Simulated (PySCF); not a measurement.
# Spinor energies of Fm⁹⁵⁺ (fermium, charge +95)

Start: [He] 2s2 2p1; 2p3/2 filled at m_j = +3/2. Calculated with PySCF 2.14 in an even-tempered Gaussian basis (16 s from 100 bohr⁻², ratio 2.4; 14 p from 140 bohr⁻², ratio 2.4; 5 d from 430 bohr⁻², ratio 2.6; 4 f from 640 bohr⁻², ratio 2.6): generalised Hartree-Fock with the X2C-1e Hamiltonian and a Gaussian nucleus; one run each with spin-orbit coupling (SO) screened by Boettger's factors, then bare. This is a chosen level, not necessarily the ground level.

| spinor shell | electrons | ε, screened SO (eV) | ε, bare SO (eV) | weight of nominal j (bare SO) | rms radius, bare SO (bohr) |
| --- | --- | --- | --- | --- | --- |
| 1s1/2 | 2 | -156552.4 | -156553.2 | 1.000 | 0.0133 |
| 2s1/2 | 2 | -39571.5 | -39571.7 | 1.000 | 0.0526 |
| 2p3/2 | 1 | -32921.8 | -32894.1 | 1.000 | 0.0530 |

| quantity | screened SO | bare SO |
| --- | --- | --- |
| E (hartree) | -15926.65318 | -15925.63456 |
| M_J | 3/2 | 3/2 |
| ⟨J²⟩ | 3.750 | 3.750 |
| ⟨L²⟩ | 2.000 | 2.000 |
| ⟨S²⟩ | 0.750 | 0.750 |

Each row is a mean over spinors that exchange with the open shell spreads, by up to 98.613 eV (2s1/2).

Breit and QED terms are absent; they matter most for the inner s and p1/2 levels.

Densities and radii are taken from the X2C orbitals without a picture-change correction, which distorts them close to the nucleus.
